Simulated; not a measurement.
The numbers below are computed, except where a source is named.
Problem. The table gives one normalised radial function P(r) = r R(r) of Ts in [Rn] 5f14 6d10 7s2 7p5 (r in bohr). Code: a radial shooting solver on a logarithmic mesh with Libxc functionals. Model: scalar-relativistic Kohn-Sham, r2SCAN, spin-polarised, spherical densities, finite nucleus; open shells are filled with parallel spins first (spin-orbit coupling, left out, can overturn this in heavy ions); meta-GGA in the generalised Kohn-Sham scheme; Fermi nuclear charge, rms radius 6.13 fm (estimated from 0.836 A^(1/3) + 0.57 fm).

| r | P |
|---|---|
| 0.0005919 | 0.0640 |
| 0.0008086 | 0.0732 |
| 0.001114 | 0.0824 |
| 0.001533 | 0.0903 |
| 0.002095 | 0.0952 |
| 0.002885 | 0.0948 |
| 0.003973 | 0.0858 |
| 0.005428 | 0.0649 |
| 0.007475 | 0.0281 |
| 0.01029 | -0.0239 |
| 0.01406 | -0.0810 |
| 0.01937 | -0.1252 |
| 0.02646 | -0.1220 |
| 0.03644 | -0.0430 |
| 0.05018 | 0.0936 |
| 0.06855 | 0.1812 |
| 0.0944 | 0.0886 |
| 0.13 | -0.1552 |
| 0.1776 | -0.2292 |
| 0.2446 | 0.0773 |
| 0.3368 | 0.3350 |
| 0.4601 | 0.0097 |
| 0.6337 | -0.4625 |
| 0.8727 | -0.2171 |
| 1.192 | 0.5051 |
| 1.642 | 0.8808 |
| 2.261 | 0.6697 |
| 3.089 | 0.3044 |
| 4.254 | 0.0807 |
| 5.858 | 0.0111 |
| 8.003 | 0.0006 |

Which n and l does it have? It may be an empty orbital.

Solution. n = 7, l = 0: the number of nodes gives n - l - 1 = 6, the rise at small r (about r^(l+1), flatter next to the nucleus through relativity) gives l, and the extent must fit the shell. The curve is that of 7s down; the table hardly tells the two spins apart. 7s down: eigenvalue -25.049 eV, 6 radial nodes at r = 0.00897, 0.0406, 0.107, 0.230, 0.463, 0.963 bohr, <r> = 1.87 bohr, 90 % of the charge inside 2.68 bohr.

Time and hardware: the calculation behind this took 0.43 s of wall time on one thread (processor not recorded).
